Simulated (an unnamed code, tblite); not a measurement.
Forces on InEt2(NH2) (C4H12InN) at its B3LYP-D4/def2-SVP geometry. Charge 0, multiplicity 1.

In the def2 sets In takes a core potential; there is no spin–orbit coupling. The xTB rows come from tblite.

GFN1-xTB (tblite), largest force 1.04 eV/Å:

```xyz
18
positions Å, forces eV/Å
C    -0.596    0.723   -1.605   -0.386   -0.049   -0.215
C     0.328    1.539   -2.513    0.226    0.282   -0.393
C    -0.390   -0.959    2.054   -0.021   -0.059    0.482
C    -1.418   -2.055    1.757   -0.343   -0.414    0.009
In    0.327    0.157    0.306   -0.235   -0.064   -0.100
N     2.254    0.830    0.446    0.981    0.318    0.119
H    -1.519    1.280   -1.372    0.196    0.023   -0.244
H    -0.919   -0.209   -2.100    0.094    0.273   -0.122
H    -0.163    1.811   -3.465    0.033   -0.140    0.309
H     0.647    2.480   -2.036   -0.163   -0.315   -0.074
H     1.245    0.984   -2.772   -0.329    0.096    0.126
H    -0.811   -0.207    2.745   -0.045   -0.304   -0.049
H     0.501   -1.373    2.554   -0.318   -0.093   -0.033
H    -1.750   -2.568    2.677    0.176    0.225   -0.200
H    -2.323   -1.653    1.270    0.337   -0.035    0.174
H    -1.012   -2.832    1.086   -0.040    0.309    0.222
H     2.872    0.678    1.238   -0.099    0.099   -0.272
H     2.727    1.374   -0.270   -0.064   -0.150    0.261
```

GFN2-xTB (tblite), largest force 0.98 eV/Å:

```
C -0.440 0.147 -0.663
C 0.152 0.166 -0.210
C -0.249 -0.345 0.745
C -0.225 -0.265 -0.031
In 0.915 0.334 -0.123
N -0.141 -0.095 0.052
H 0.258 -0.042 -0.128
H 0.138 0.255 0.019
H 0.056 -0.156 0.356
H -0.189 -0.347 -0.023
H -0.352 0.059 0.176
H 0.003 -0.259 -0.144
H -0.244 0.021 -0.173
H 0.177 0.253 -0.240
H 0.345 0.005 0.158
H -0.008 0.325 0.216
H -0.108 0.103 -0.288
H -0.089 -0.160 0.300
```

PBE-D4/def2-TZVP (unnamed code), largest force 0.11 eV/Å:

```
C -0.021 -0.018 0.011
C 0.061 0.032 -0.016
C 0.050 0.043 0.056
C -0.041 -0.037 -0.067
In -0.101 -0.032 -0.017
N 0.026 0.004 0.000
H 0.067 -0.033 0.001
H 0.030 0.053 0.039
H 0.011 -0.024 0.054
H -0.025 -0.062 -0.021
H -0.060 0.028 0.023
H 0.031 -0.052 -0.057
H -0.056 0.028 -0.048
H 0.033 0.040 -0.041
H 0.076 -0.021 0.033
H -0.028 0.065 0.053
H -0.027 -0.016 0.020
H -0.026 0.002 -0.022
```

Wall times with 18 atoms in the input: PBE-D4/def2-TZVP single point in the unnamed code, 3.8 s on 4 threads, on Arm Neoverse V2. The hosts were shared, so the times are rough. The unnamed code was a development build.
